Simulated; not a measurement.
Complexes of Tc with 0 d electrons: PBE-D4/def2-SVP single points on relaxed structures, gas phase. Core potentials for Tc, no spin–orbit coupling. Binding counts from free atoms in the multiplicity of their measured ground term, without zero-point energy. Names give formal oxidation states. The structures are stationary points that may keep the symmetry of their start. Remarks come from the PBE and PBE0 runs and from stability tests at other levels; not every state was tested.

**Question.** Estimate the order by gap (eV), lowest first.
A. TcO3F (singlet)
B. TcO3(NH2) (TcNO3H2) (singlet)
C. TcO3(OH) (TcO4H) (singlet)
D. TcO3Cl (TcClO3) (singlet)
E. TcO3Br (TcBrO3) (singlet)

**Answer.** B (3.05), E (3.57), D (3.78), A (3.91), C (3.96).

In full:

```csv
species,atoms,state,geometry,HOMO (eV),LUMO (eV),gap (eV),binding per atom (eV),point group (within 0.1 Å),remarks
TcO3(OH) (TcO4H),6,singlet,PBE0-D4/def2-SVP,-8.07,-4.11,3.96,4.87,–,restricted SCF unstable in HF
TcO3Cl (TcClO3),5,singlet,r2SCAN-D4/def2-SVP,-8.50,-4.72,3.78,4.84,C3v,restricted SCF unstable in HF
TcO3(NH2) (TcNO3H2),7,singlet,PBE-D4/def2-SVP,-7.25,-4.20,3.05,4.58,–,restricted SCF unstable in HF
TcO3F,5,singlet,r2SCAN-D4/def2-SVP,-8.55,-4.65,3.91,5.12,C3v,restricted SCF unstable in HF
TcO3Br (TcBrO3),5,singlet,r2SCAN-D4/def2-SVP,-8.24,-4.68,3.57,4.75,C3v,restricted SCF unstable in HF
TcO3H,5,singlet,PBE-D4/def2-TZVP,-8.42,-4.88,3.54,4.66,C3v,restricted SCF unstable in HF
TcO3(CH3) (CH3O3Tc),8,singlet,B3LYP-D4/def2-SVP,-8.01,-4.24,3.77,4.61,C3v,restricted SCF unstable in HF
```

The gap (eV) runs from 3.05 (TcO3(NH2)) to 3.96 (TcO3(OH)).

Run times: 21 of the runs behind this (inputs of 5 to 8 atoms) took 0.4 to 36 s of wall time each (median 2.1 s), on 2 to 4 threads of various Arm Neoverse and Intel Xeon processors. Of these: PBE-D4/def2-SVP single point (7 runs, 5 to 8 atoms), 0.4 to 2 s each on 2 to 4 threads; PBE0-D4/def2-SVP relaxation (6 atoms), 26 s on 4 threads. Each time covers all that its run computed. The hosts were shared with other jobs. The program was a development build.
